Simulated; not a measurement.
Coupled-cluster diagnostics for Cu(amdMe)(CNtBu) (C₉H₁₈CuN₃).

Geometry of the singlet (PBE-D4/def2-SVP):

Cartesian coordinates in Å:
```
Cu -0.297 0.560 -0.595
N -0.718 0.899 -2.567
C -0.755 0.352 -3.893
C -1.077 2.157 -2.284
C -1.568 3.140 -3.322
N -0.981 2.448 -0.982
C -1.332 3.729 -0.438
H -1.768 0.380 -4.368
H -0.452 -0.714 -3.863
H -0.059 0.856 -4.613
H -2.675 3.090 -3.408
H -1.149 2.922 -4.323
H -1.308 4.181 -3.049
H -1.200 3.714 0.663
H -2.395 4.026 -0.626
H -0.701 4.573 -0.818
C 0.289 -0.601 0.636
N 0.683 -1.371 1.452
C 1.165 -2.297 2.434
C 1.907 -1.502 3.529
C -0.048 -3.039 3.030
C 2.121 -3.288 1.741
H 1.227 -0.775 4.014
H 2.291 -2.196 4.302
H 2.762 -0.947 3.097
H 0.295 -3.763 3.794
H -0.596 -3.591 2.242
H -0.748 -2.326 3.509
H 2.979 -2.754 1.289
H 1.595 -3.845 0.940
H 2.510 -4.016 2.480
```

Correlated methods freeze 21 core orbitals.

Estimate the CCSD(T) correlation energy, the shares of MP2 and (T), T1 and the reference's ⟨S²⟩ for: charge 0, singlet, own geometry in def2-SVP; and the rough time on 2 threads of AMD EPYC 7R13 on a shared host and a share (18 GiB) of an NVIDIA H100 80GB HBM3.


| state | basis | correlation (eV) | MP2 share (%) | (T) share (%) | T1 | ⟨S²⟩ (pure) | wall time |
| --- | --- | --- | --- | --- | --- | --- | --- |
| charge 0, singlet, own geometry | def2-SVP | -61.538 | 93.3 | 4.0 | 0.020 | 0.00 (0.00) | 28 s |
Customary marks for T1 are 0.02 (closed shells), 0.045 (open shells) and about 0.05 (3d metals). T1 exceeds 0.02 in 1 of 1 rows and 0.045 in 0; the higher it lies, the less the single-reference result can be trusted.
